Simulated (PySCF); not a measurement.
H$_{3}$HfO$_{3}$ (SMILES [OH][Hf]([OH])[OH]), doublet, at a GFN2-xTB geometry (such geometries of metal compounds can be far from the true shape) (the multiplicity is a formal guess) (core potentials on Hf); M06/def2-SVP (PySCF).

This input is right and runs as meant.

Here is a job for PySCF.
```python
from pyscf import gto, scf, dft

mol = gto.M(
    atom='''
Hf    0.02003494   -0.04142502    0.04666408
O     1.50219233   -0.12177492   -1.07532677
H     1.50657928    0.40421577   -1.88523804
O    -0.47977780   -0.81968077    1.65944460
H    -1.34165278   -0.58759156    2.02775851
O    -1.11915871    1.14542333   -0.81548044
H    -0.83348867    1.53423643   -1.65143302
''',
    basis='def2-svp',
    ecp={'Hf': 'def2-svp'},
    spin=1,
    verbose=4,
)

mf = dft.UKS(mol)
mf.xc = 'm06'
mf.kernel()
```

It converges to -275.29735 Eh.

Edit:
```diff
     ecp={'Hf': 'def2-svp'},
-    spin=1,
 )
```

Question: What does the program do after this edit?

Answer: spin was left out for an open shell. The program stops before any SCF cycle: `RuntimeError: Electron number 39 and spin 0 are not consistent`.

Edit:
```diff
 mf.xc = 'm06'
-mf.kernel()
+mf.kernel
+print('E =', mf.e_tot)
```

Question: What happens when this is run?

Answer: mf.kernel was named but not called. No SCF is run; the script ends without an error and prints an energy of 0.

Edit:
```diff
-mf = dft.UKS(mol)
+mf = dft.RKS(mol)
 mf.xc = 'm06'
```

Question: Predict the outcome of the edited job.

Answer: A restricted method was typed for an open shell. The run ends without an error, but with the result of another method (restricted open-shell): -275.29722 Eh against -275.29735 Eh for the correct input (0.086 kcal/mol).

Edit:
```diff
     basis='def2-svp',
-    ecp={'Hf': 'def2-svp'},
     spin=1,
```

Question: What does the program do after this edit?

Answer: The core potential that belongs to the basis was left out. The run ends without an error, but with the wrong result: -2483.98638 Eh against -275.29735 Eh for the correct input (-2208.69 Eh). Signs: nuclear repulsion 590.83 Eh in place of 142.38 Eh; electrons (alpha, beta) 50, 49 in place of 20, 19; <S^2> 1.43 in place of 0.75.
